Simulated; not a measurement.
`C#C[Se]BF` + `CCN` → `NCBF` + `C#C[Se]C`  (formal exchange of groups at a B–Se bond)

Computed with an electronic-structure code on PBE0-D4/def2-TZVP structures; ΔE is electronic, products minus reactants. CCSD(T)/CBS adds triple-zeta CCSD(T) − MP2 to the extrapolated MP2 energy (def2 sets, frozen cores). Functionals use def2-TZVPP. HSE06 is defined as in plane-wave codes. For Se outer-core shells are correlated without core-valence functions, which leaves a few kJ/mol of doubt a bond. Scalar relativity is left out up to krypton. One conformer a species, not always the lowest.

`C#C[Se]BF`:

```xyz
7

C     0.705   -1.638   -1.251
C    -0.097   -0.825   -0.875
Se   -1.376    0.377   -0.369
B    -0.429    1.294    1.057
F     0.795    0.974    1.403
H     1.422   -2.354   -1.577
H    -1.019    2.171    1.613
```

`CCN`:

Z-matrix (Å, degrees):
```
C
C 1 1.521
H 1 1.094 2 110.9
H 1 1.094 2 111.5 3 120.1
H 1 1.094 2 110.9 3 -119.7
N 2 1.454 1 115.8 3 59.8
H 2 1.095 1 109.6 3 -178.0
H 2 1.095 1 109.6 3 -62.3
H 6 1.013 2 110.3 1 -58.7
H 6 1.013 2 110.3 1 58.7
```

`NCBF`:

Cartesian coordinates in Å:
```
N -0.765 0.854 -0.690
C 0.094 -0.282 -0.425
B 0.308 -0.620 1.077
F -0.084 0.232 2.014
H -0.650 1.206 -1.630
H -0.586 1.612 -0.047
H 1.124 -0.199 -0.832
H -0.304 -1.184 -0.911
H 0.864 -1.619 1.444
```

`C#C[Se]C`:

```xyz
8

C     0.682    1.054    1.986
C     0.598    0.116    1.235
Se    0.508   -1.341    0.147
C    -0.502   -0.523   -1.305
H     0.755    1.884    2.649
H    -1.469   -0.189   -0.935
H     0.064    0.304   -1.724
H    -0.636   -1.304   -2.053
```

Q: Is it downhill or uphill in electronic energy at CCSD(T)/CBS, and by how much? (Estimate.)

A: the program gave: Uphill: ΔE = +15.9 kcal/mol.

Q: What do these levels give: PBE-D4, B97M-V, r2SCAN0-D4, HSE06-D4, ωB97M-V, r2SCAN0, RPA@PBE/def2-TZVPP, CCSD/def2-SVP, CCSD(T)/def2-TZVPP, HF/def2-QZVPP, MP2/def2-QZVPP, HF/CBS(def2)? (Estimate.)

A: Computed: PBE-D4 15.7, B97M-V 15.9, r2SCAN0-D4 15.7, HSE06-D4 15.6, ωB97M-V 14.7, r2SCAN0 15.7, RPA@PBE/def2-TZVPP 15.9, CCSD/def2-SVP 19.2, CCSD(T)/def2-TZVPP 15.9, HF/def2-QZVPP 14.4, MP2/def2-QZVPP 16.0, HF/CBS(def2) 14.4 kcal/mol.

Largest T1 diagnostic among the species: 0.013.

At CCSD(T), def2-SVP lies +3.8 kcal/mol from the extrapolated value and def2-TZVPP +0.0 kcal/mol. Leaving LDA and LC-ωPBE aside and taking each functional with its dispersion term where it has one, the values spread over 1.2 kcal/mol, from ωB97M-V to B97M-V. LDA lies +0.7 kcal/mol from PBE without D4. In def2-TZVPP, CCSD(T) changes the Hartree–Fock value by +1.4 kcal/mol (the triples alone add +0.3 kcal/mol) and MP2 changes it by +1.6 kcal/mol.

Wall times of runs on species here (7 to 10 atoms): PBE-D4/def2-TZVPP single point (4 runs), 1.2 to 3.3 s each; PBE0-D4/def2-TZVPP single point (4 runs), 1.2 to 3.9 s each; r2SCAN0-D4/def2-TZVPP single point (4 runs), 1.7 to 6 s each; wB97M-V/def2-TZVPP single point (4 runs), 4.1 to 14 s each; PBE0-D4/def2-TZVP relaxation (4 runs), 7.5 to 41 s each; PBE0-D4/def2-TZVP vibrational analysis (4 runs), 47 s to 2.8 min each. They ran on 2 threads of Arm Neoverse V1 or Intel Xeon Platinum 8259CL (where recorded). Some hosts were shared, so the times are rough. The program was a development build.
